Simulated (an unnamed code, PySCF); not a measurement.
(E)-1-chloro-2-fluoroprop-1-ene (C3H4ClF), SMILES C(/Cl)=C(/C)F. Atoms are numbered in the order given.

```xyz
9

C     -1.3684    -1.1220     0.0000
C      0.0891    -0.8662     0.0000
F      0.8289    -1.9813     0.0000
C      0.7394     0.3007     0.0000
Cl    -0.0574     1.8265     0.0000
H     -1.6482    -1.7111     0.8878
H     -1.9290    -0.1802     0.0000
H     -1.6482    -1.7111    -0.8878
H      1.8297     0.3367     0.0000
```

Geometry: PBE0-D3(BJ)/def2-SVP.

Two levels are set side by side: PBE-D3(BJ)/def2-SVP (unnamed code) and PBE0-D3(BJ)/def2-SVP (unnamed code). Each level has its own optimised geometry; the coordinates shown are those of the second. Frequencies come from the Hessian of PySCF at each geometry. Differences are taken from unrounded values.

```csv
quantity,PBE0-D3(BJ)
mean bond length (Å),1.283
bond C1–C2 (Å),1.480
bond C2–F3 (Å),1.338
bond C2–C4 (Å),1.336
bond C4–Cl5 (Å),1.721
bond C1–H6 (Å),1.102
bond C1–H7 (Å),1.096
bond C1–H8 (Å),1.102
bond C4–H9 (Å),1.091
highest harmonic wavenumber (cm⁻¹),3252
mean harmonic wavenumber (cm⁻¹),1330
zero-point energy (kcal/mol),39.93
```

### Question
What does PBE-D3(BJ) give, and how far is it from PBE0-D3(BJ)? (Estimate from the structure and the level; the computed values follow.)

### Answer

| quantity | PBE-D3(BJ) | PBE-D3(BJ) minus PBE0-D3(BJ) |
|---|---|---|
| mean bond length (Å) | 1.293 | 0.010 |
| bond C1–C2 (Å) | 1.487 | 0.007 |
| bond C2–F3 (Å) | 1.354 | 0.016 |
| bond C2–C4 (Å) | 1.349 | 0.013 |
| bond C4–Cl5 (Å) | 1.734 | 0.012 |
| bond C1–H6 (Å) | 1.110 | 0.009 |
| bond C1–H7 (Å) | 1.104 | 0.008 |
| bond C1–H8 (Å) | 1.110 | 0.009 |
| bond C4–H9 (Å) | 1.099 | 0.008 |
| highest harmonic wavenumber (cm⁻¹) | 3157 | -95 |
| mean harmonic wavenumber (cm⁻¹) | 1282 | -48 |
| zero-point energy (kcal/mol) | 38.50 | -1.43 |

GGA bonds tend to be longer and softer than those of functionals with exact exchange. Differences between two approximate levels are no errors against the true value.
